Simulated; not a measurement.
Species: Hs I. Configuration: [Rn] 5f14 6d6 7s2. Calculated with a radial shooting solver on a logarithmic mesh with Libxc functionals: Dirac Kohn-Sham, PBEsol, spin-unpolarised, spherical densities, finite nucleus; open shells are shared between the two j in proportion to 2j + 1; Fermi nuclear charge, rms radius 5.97 fm (estimated from 0.836 A^(1/3) + 0.57 fm).

Unscreened Slater integrals over Kohn-Sham orbitals (cm^-1). Large and small components are both included.

| integral | value |
|---|---|
| F0(6d5/2,6d5/2) | 91988 |
| F2(6d5/2,6d5/2) | 47165 |
| F4(6d5/2,6d5/2) | 30909 |
| F0(6d5/2,6d3/2) | 96087 |
| F2(6d5/2,6d3/2) | 49295 |
| G2(6d5/2,6d3/2) | 49030 |
| G4(6d5/2,6d3/2) | 32247 |
| F0(6d5/2,7s1/2) | 78619 |
| G2(6d5/2,7s1/2) | 31018 |
| F0(6d5/2,5f7/2) | 118620 |
| F2(6d5/2,5f7/2) | 32104 |
| F4(6d5/2,5f7/2) | 15492 |
| G1(6d5/2,5f7/2) | 11571 |
| G3(6d5/2,5f7/2) | 9918.0 |
| G5(6d5/2,5f7/2) | 7850.0 |
| F0(6d3/2,6d3/2) | 100780 |
| F2(6d3/2,6d3/2) | 52220 |
| F0(6d3/2,7s1/2) | 80870 |
| G2(6d3/2,7s1/2) | 28133 |
| F0(6d3/2,5f7/2) | 128110 |
| F2(6d3/2,5f7/2) | 37825 |
| G3(6d3/2,5f7/2) | 12782 |
| G5(6d3/2,5f7/2) | 10026 |
| F0(7s1/2,7s1/2) | 71314 |
| F0(7s1/2,5f7/2) | 91561 |
| G3(7s1/2,5f7/2) | 3741.3 |
| F0(5f7/2,5f7/2) | 243770 |
| F2(5f7/2,5f7/2) | 123280 |
| F4(5f7/2,5f7/2) | 81707 |
| F6(5f7/2,5f7/2) | 60514 |

The run behind this took 0.2 s on one thread (processor not recorded).
